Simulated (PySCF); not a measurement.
Vertical ionisation of several complexes

Computed with PySCF 2.14.0, TPSS, def2-SVP on the ligands and scalar-relativistic core potentials on the metal (def2; Stuttgart 1997 for actinides; CRENBL for Ra), no spin-orbit coupling, vacuum. One electron is taken off at the relaxed geometry; the lower of the one or two spin states computed is given. Charges are Mulliken's.

The compounds:

| compound | state | point group | M–first ligand (Å) |
| --- | --- | --- | --- |
| [Ra(CO)2]2+ | singlet | D∞h | 3.172 |
| [Ra(H2CO)2]2+ | singlet | D2h | 2.680 |
| [PbI2]2+ | singlet | D∞h | 2.671 |
| [OsO3(H2O)2]2+ | singlet | Cs | 1.692 |

Order them by vertical ionisation energy, lowest first.
A. [Ra(H2CO)2]2+
B. [OsO3(H2O)2]2+
C. [PbI2]2+
D. [Ra(CO)2]2+

A (17.39 eV), C (19.73 eV), D (21.19 eV), B (23.20 eV).

What are the other results?


```csv
compound,ionisation energy (eV),−ε(HOMO) (eV),state after,change of charge on M (e),spin on M after (e)
[Ra(CO)2]2+,21.19,18.22,doublet,0.11,-0.01
[Ra(H2CO)2]2+,17.39,14.66,doublet,0.12,-0.01
[PbI2]2+,19.73,17.12,doublet,0.17,-0.07
[OsO3(H2O)2]2+,23.20,19.98,doublet,0.10,-0.19
```

One start shape was tried for each compound. Distances are means of the shortest metal–ligand contacts. Small gap, closed shell not tested for a spin-broken solution: [PbI2]2+. Open shells may have lower solutions than those found. Not shown here to be minima: [Ra(CO)2]2+, [Ra(H2CO)2]2+, [PbI2]2+, [OsO3(H2O)2]2+.

Run times: 12 timed runs behind this (inputs of 3 to 10 atoms) took 3.3 s to 3.6 min of wall time each (median 18 s), on 2 threads of Arm Neoverse V1 or Arm Neoverse V2. The hosts were shared with other jobs, which can slow a run.
